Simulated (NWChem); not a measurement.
Species: C4H4O2; SMILES O=C[C@@H]1C=CO1

```xyz
10

O      0.0633     2.3623    -0.0030
C     -0.1724     1.2267    -0.3558
C     -0.0451     0.0109     0.5464
C      1.0869    -0.8889     0.0886
C      0.1135    -1.7417    -0.3193
O     -0.9936    -1.0279     0.1048
H     -0.4653     0.9489    -1.4134
H     -0.1635     0.2555     1.6210
H      2.1764    -0.8110     0.0450
H     -0.0026    -2.7114    -0.8267
```
Atoms are numbered in this order, from 1.

Results from NWChem. Coordinates come from a PBE-D3(BJ)/def2-SVP optimisation. Vertical excitations in the gas phase; the lowest state need not have the same character in each row.

For level PBE/def2-SVP, full TDDFT:

```yaml
lowest state with f > 0.02, singlet (eV): 3.95
```

Question: How do the values read with level LDA (Slater exchange, VWN5)/def2-SVP, full TDDFT instead?

Answer: 
| Item | Value |
|---|---|
| lowest state with f > 0.02, singlet (eV) | 5.10 |
